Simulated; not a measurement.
Results of a calculation; reference values are marked as such.
Ga+, configuration [Ar] 3d10 4s2 (the NIST ground configuration).

Level of theory: scalar-relativistic Kohn-Sham, r2SCAN, spin-unpolarised, spherical densities, finite nucleus; meta-GGA in the generalised Kohn-Sham scheme; Fermi nuclear charge, rms radius 3.9973 fm (a radial shooting solver on a logarithmic mesh with Libxc functionals).

Energy parts (eV):
total: -52899.908
kinetic: 53800.938
electron-nucleus: -127240.027
Hartree: 22596.039
exchange-correlation: -2056.857

Orbitals (lengths in bohr, moments of r in powers of bohr; <r^-3> diverges for s and p1/2; r(90%) holds 90 % of the orbital's charge):
| orbital | occ. | eigenvalue (eV) | <r^-3> | <1/r> | r(90%) | <r> |
|---|---|---|---|---|---|---|
| 1s | 2 | -10268.11 | - | 31.30 | 0.0869 | 0.04861 |
| 2s | 2 | -1282.203 | - | 6.863 | 0.337 | 0.2175 |
| 2p | 6 | -1115.308 | 891.2 | 6.715 | 0.311 | 0.1907 |
| 3s | 2 | -161.1592 | - | 2.185 | 0.975 | 0.6511 |
| 3p | 6 | -110.1870 | 117.2 | 2.028 | 1.05 | 0.6789 |
| 3d | 10 | -27.9996 | 11.68 | 1.652 | 1.38 | 0.8050 |
| 4s | 2 | -16.6139 | - | 0.5852 | 3.32 | 2.217 |
| 4p | 0 | -8.7487 | 6.097 | 0.4702 | 4.07 | 2.705 |

The highest occupied level is 4s at -16.614 eV. The electron density at the nucleus is 2.854e+04 e/bohr^3 (large components only). Summed over all electrons, <r^2> = 24.35 bohr^2, which gives a Langevin (diamagnetic) susceptibility term of -19.3 x 10^-6 cm^3/mol.

Cost: the run behind this took 0.14 s (wall time) on one thread (processor not recorded).
